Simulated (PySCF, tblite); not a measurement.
Isomers of C6H13ClOSi. Computed with GFN2-xTB (tblite): harmonic, unscaled wavenumbers at the GFN2-xTB geometry, gas phase. Errors from tens to a few hundred cm⁻¹ against measured bands are possible. Modes of hydrogen on silicon can be 10 to 20 % off. One conformer each.

Electronic energies: PBE0/pcSseg-1 single points on the GFN2-xTB geometries (PySCF, gas phase).

```csv
SMILES,"electronic energy, lowest = 0 (kJ/mol)"
C=CC[Si@@H](Cl)[C@H](C)OC,65.5
CO[C@@H](C)[Si@@H](Cl)C1CC1,73.4
C=C[SiH2][C@@](C)(Cl)COC,218.9
CC(C)CC(=O)[SiH2]CCl,126.2
CC[C@@H]1CC[C@H](Cl)[SiH2]O1,0.0
CC[C@@H]1C[SiH2][C@H](Cl)CO1,103.2
```

Task: How do GFN2-xTB zero-point energies change the relative energies?

Result: 
```tsv
SMILES	ZPE (kJ/mol)	of it from modes above 1550 cm⁻¹	electronic (kJ/mol)	with ZPE, lowest = 0 (kJ/mol)	lowest mode (cm⁻¹)	rings
CC[C@@H]1CC[C@H](Cl)[SiH2]O1	468.7	223.8	0.0	0.0	52	1
C=CC[Si@@H](Cl)[C@H](C)OC	459.3	239.2	65.5	56.1	27	0
CO[C@@H](C)[Si@@H](Cl)C1CC1	464.7	229.9	73.4	69.4	28	1
CC[C@@H]1C[SiH2][C@H](Cl)CO1	464.1	222.2	103.2	98.6	55	1
CC(C)CC(=O)[SiH2]CCl	455.3	235.2	126.2	112.8	18	0
C=C[SiH2][C@@](C)(Cl)COC	452.0	233.7	218.9	202.2	40	0
```

The zero-point energies span 16.7 kJ/mol, from `C=C[SiH2][C@@](C)(Cl)COC` to `CC[C@@H]1CC[C@H](Cl)[SiH2]O1`. The order is unchanged.

Task: And how do the electronic energies of GFN2-xTB itself compare?

Result: `CC[C@@H]1CC[C@H](Cl)[SiH2]O1` 0.0; `C=CC[Si@@H](Cl)[C@H](C)OC` 194.2; `CO[C@@H](C)[Si@@H](Cl)C1CC1` 170.4; `CC[C@@H]1C[SiH2][C@H](Cl)CO1` 177.8; `CC(C)CC(=O)[SiH2]CCl` 249.8; `C=C[SiH2][C@@](C)(Cl)COC` 302.2 kJ/mol, lowest = 0. Against the energies above, taken from the same isomer `CC[C@@H]1CC[C@H](Cl)[SiH2]O1`, the largest difference is 128.7 kJ/mol.

Task: What do entropy and thermal enthalpy add at 298.15 K and 1 bar (rigid rotor, harmonic oscillator, one conformer each)?

Result: 
```
                      SMILES  point group  symmetry number  S (J/(mol K))  H − H(0) (kJ/mol)  ZPE + H − H(0) − TS (kJ/mol)
CC[C@@H]1CC[C@H](Cl)[SiH2]O1           C1                1          427.1              30.76                         372.1
   C=CC[Si@@H](Cl)[C@H](C)OC           C1                1          494.2              37.23                         349.2
 CO[C@@H](C)[Si@@H](Cl)C1CC1           C1                1          477.4              35.41                         357.7
CC[C@@H]1C[SiH2][C@H](Cl)CO1           C1                1          428.7              31.03                         367.3
    C=C[SiH2][C@@](C)(Cl)COC           C1                1          476.0              36.70                         346.8
```

Not tabulated: `CC(C)CC(=O)[SiH2]CCl` (lowest mode only 18 cm⁻¹).

Wall times with 22 atoms in the input: PBE0/pcSseg-1 NMR shielding in PySCF (6 runs), 51 to 98 s each. They ran on one thread of various Arm Neoverse and Intel Xeon processors. The times give a sense of scale. The hosts were shared, so the times are rough.
